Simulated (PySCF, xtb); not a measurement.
Ga(H)(OH)2(NH3) (GaH₆NO₂), SMILES N.[OH][GaH][OH] (of its parts, which are bonded in the computed structure), neutral, multiplicity 1. The values are those of a single conformer.

Harmonic wavenumbers (cm⁻¹) from GFN2-xTB (xtb) at its own minimum, in rising order: 55, 121, 170, 182, 211, 257, 305, 411, 413, 453, 465, 508, 558, 564, 612, 1196, 1466, 1478, 1853, 3332, 3386, 3404, 3723, 3728.

### Question
What does PBE-D3(BJ)/def2-SVP run with PySCF 2.14.0 give at its own minimum? (The exact figures need the calculation; the answer reports its results.)

### Answer
37, 148, 155, 173, 187, 250, 359, 498, 548, 613, 616, 629, 642, 774, 800, 1087, 1550, 1576, 1912, 3372, 3504, 3529, 3737, 3759. Paired by order, the mean absolute difference is 82 cm⁻¹ and the zero-point energies are 41.2 and 43.5 kcal/mol.
